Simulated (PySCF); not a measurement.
Ranking problems on computed properties.

Species are written as SMILES; each is one conformer at its optimised geometry, gas phase, non-relativistic unless stated. Electronic properties by PySCF.

Dipoles, sizes and rotational constants follow the conformer. The torsions of the flexible species, by atom-mapped SMILES:
- `[CH3:1][CH2:2][N:3]([CH3:4])[CH2:5][CH2:6][C:7]([F:8])([F:9])[F:10]`: C1–C2–N3–C4 172°, C2–N3–C5–C6 -63°, N3–C5–C6–C7 -179°, C5–C6–C7–F8 -60°
- `[CH3:1][CH2:2][C@@H:3]1[C@@H:4]([F:5])[CH2:6][S:7]1(=[O:8])=[O:9]`: C1–C2–C3–C4 172°
- `[CH2:1]=[CH:2][C@H:3]([CH3:4])[CH2:5][CH2:6][CH2:7][CH3:8]`: C1–C2–C3–C4 -116°, C2–C3–C5–C6 -64°, C3–C5–C6–C7 -178°, C5–C6–C7–C8 179°
- `[CH3:1]/[CH:2]=[C:3](\[C:4](=[O:5])[Cl:6])[C:7]([CH3:8])([CH3:9])[CH3:10]`: C2–C3–C4–O5 -113°, C2–C3–C7–C8 107°
- `[PH2:1][Si:2]([PH2:3])([Cl:4])[CH2:5][C:6]([Cl:7])([Cl:8])[Cl:9]`: P1–Si2–C5–C6 -12°, Si2–C5–C6–Cl7 -58°, H–P1–Si2–P3 28°, H–P1–Si2–P3 -64°, H–P3–Si2–P1 -164°, H–P3–Si2–P1 -71°
- `[CH2:1]=[CH:2][CH2:3][C@@:4]([CH3:5])([F:6])[S:7](=[O:8])(=[O:9])[Cl:10]`: C1–C2–C3–C4 117°, C2–C3–C4–C5 -54°, C3–C4–S7–O8 -174°
- `[CH2:1]=[CH:2][C:3]1=[CH:4][P@:5]1(=[S:6])[CH2:7][CH2:8][CH3:9]`: C1–C2–C3–C4 -169°, C4–P5–C7–C8 -162°, P5–C7–C8–C9 61°
- `[S-:1][C:2]1([c:3]2[cH:4][cH:5][cH:6][s:7]2)[CH2:8][CH2:9]1`: S1–C2–C3–C4 0°
- `[CH3:1][CH2:2][C@@H:3]1[CH2:4][CH2:5][C@:6]1([CH3:7])[C:8](=[O:9])[Cl:10]`: C1–C2–C3–C4 178°, C5–C6–C8–O9 154°

The conformers of `O=C(C[SiH3])C(=O)[SiH2][SiH2]P` and `C[C@@H]1CCC[C@H](C)C1` aren't listed.

(1) Rank by HOMO energy, highest first (PBE0/pcSseg-1 at GFN2-xTB geometries).
A. `C[C@@H]1CCC[C@H](C)C1`
B. `O=C(C[SiH3])C(=O)[SiH2][SiH2]P`
C. `CC[C@@H]1[C@@H](F)CS1(=O)=O`
D. `C/C=C(\C(=O)Cl)C(C)(C)C`
E. `C(CC[C@H](C=C)C)C`
F. `N(C)(CC)CCC(F)(F)F`

(2) Rank by smallest rotational constant, highest first (GFN2-xTB).
A. `CC[C@@H]1[C@@H](F)CS1(=O)=O`
B. `C=CC[C@@](C)(F)S(=O)(=O)Cl`
C. `[S-]C1(c2cccs2)CC1`
D. `P[Si](P)(Cl)CC(Cl)(Cl)Cl`
E. `C=CC1=C[P@]1(=S)CCC`
F. `CCN(C)CCC(F)(F)F`

(3) Give the two extremes of that set in cm⁻¹.

(4) Rank by dipole moment, highest first (PBE0/pcSseg-1 at GFN2-xTB geometries).
A. `C=CC1=C[P@]1(=S)CCC`
B. `CCN(C)CCC(F)(F)F`
C. `CC[C@@H]1CC[C@]1(C)C(=O)Cl`
D. `CC[C@@H]1[C@@H](F)CS1(=O)=O`
E. `C=C[C@H](C)CCCC`

(5) By how much do the two ends of that ranking differ?

(6) Rank by HOMO–LUMO gap, lowest first (PBE0/pcSseg-1 at GFN2-xTB geometries).
A. `C[C@@H]1CCC[C@H](C)C1`
B. `ClC(=O)[C@@]1([C@H](CC)CC1)C`
C. `P[Si](P)(Cl)CC(Cl)(Cl)Cl`
D. `C=C[C@H](C)CCCC`
E. `O=C(C[SiH3])C(=O)[SiH2][SiH2]P`
F. `C=CC[C@@](C)(F)S(=O)(=O)Cl`
G. `C(CC)[P@]1(C=C1C=C)=S`
H. `C/C=C(\C(=O)Cl)C(C)(C)C`

(7) Give the two extremes of that set in kcal/mol.

## Answers

(1) F (-6.31 eV), B (-6.97 eV), E (-7.37 eV), D (-7.54 eV), A (-8.18 eV), C (-8.34 eV).

(2) A (0.938 GHz), E (0.762 GHz), C (0.710 GHz), B (0.648 GHz), F (0.597 GHz), D (0.371 GHz).

(3) `P[Si](P)(Cl)CC(Cl)(Cl)Cl`: 0.0124 cm⁻¹; `CC[C@@H]1[C@@H](F)CS1(=O)=O`: 0.0313 cm⁻¹.

(4) A (4.53 D), D (3.43 D), C (3.08 D), B (2.58 D), E (0.30 D).

(5) By 4.23 D, between `C=CC1=C[P@]1(=S)CCC` and `C=C[C@H](C)CCCC`.

(6) E (4.08 eV), G (4.62 eV), H (6.22 eV), C (6.54 eV), F (6.76 eV), B (7.17 eV), D (7.89 eV), A (9.72 eV).

(7) `O=C(C[SiH3])C(=O)[SiH2][SiH2]P`: 94 kcal/mol; `C[C@@H]1CCC[C@H](C)C1`: 224 kcal/mol.

Run times: 11 timed runs behind this (PBE0/pcSseg-1 NMR shielding; inputs of 15 to 24 atoms) took 31 s to 2.7 min of wall time each (median 54 s), on one thread of various AMD EPYC and Arm Neoverse processors (where recorded). Some hosts were shared with other jobs.
